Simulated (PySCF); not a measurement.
A species of formula C5H6F2 has this rotational fingerprint, computed with PBE0-D3(BJ)/def2-SVP geometry optimisation, gas phase in PySCF:

```
Rotational constants : A = 4243, B = 1896, C = 1413 MHz
Dipole components    : |μa| = 1.05 D, |μb| = 0.90 D, |μc| = 1.10 D
Inertial defect      : -27.90 u·Å²
κ                    : -0.66
```

Question: Which candidate fits, each taken in the one conformer that was computed?
A. `[F:1][CH2:2][C:3]1=[C:4]([F:5])[CH2:6][CH2:7]1` with F1–C2–C3–C4 120°
B. `[CH3:1][C:2]([F:3])([F:4])[C:5]1=[CH:6][CH2:7]1` with C1–C2–C5–C6 -115°
C. `[CH2:1]=[CH:2][C@H:3]([F:4])[C:5](=[CH2:6])[F:7]` with C1–C2–C3–F4 -130°, C2–C3–C5–C6 117°
D. `[CH2:1]=[C:2]([F:3])/[C:4]([F:5])=[CH:6]\[CH3:7]` with C1–C2–C4–F5 4°

Answer: A. It is FCC1=C(F)CC1, an asymmetric top, point group C1. The candidates at the same level (rigid rotor, commonest isotopes):

```
           SMILES  A (MHz)  B (MHz)  C (MHz)  μa (D)  μb (D)  μc (D)  Δ (u·Å²)  point group           rotor
C=C[C@H](F)C(=C)F     3609     2248     1518    0.64    0.42    0.06    -31.84           C1  asymmetric top
  C=C(F)/C(F)=C\C     3533     2425     1453    0.66    0.18    0.07     -3.58            –  asymmetric top
     FCC1=C(F)CC1     4243     1896     1413    1.05    0.90    1.10    -27.90           C1  asymmetric top
   CC(F)(F)C1=CC1     4293     2020     1895    0.94    0.42    1.68   -101.29           C1  asymmetric top
```

`C=C[C@H](F)C(=C)F` has B 19 % too high; `CC(F)(F)C1=CC1` has C 34 % too high; `C=C(F)/C(F)=C\C` has B 28 % too high. No structure here is proved a minimum.

Timing: 4 timed runs behind this (PBE0-D3(BJ)/def2-SVP geometry optimisation; inputs of 13 atoms) took 35 s to 1.8 min of wall time each, on one thread of Arm Neoverse V1 or Arm Neoverse V2. The hosts were shared, so the times are rough.
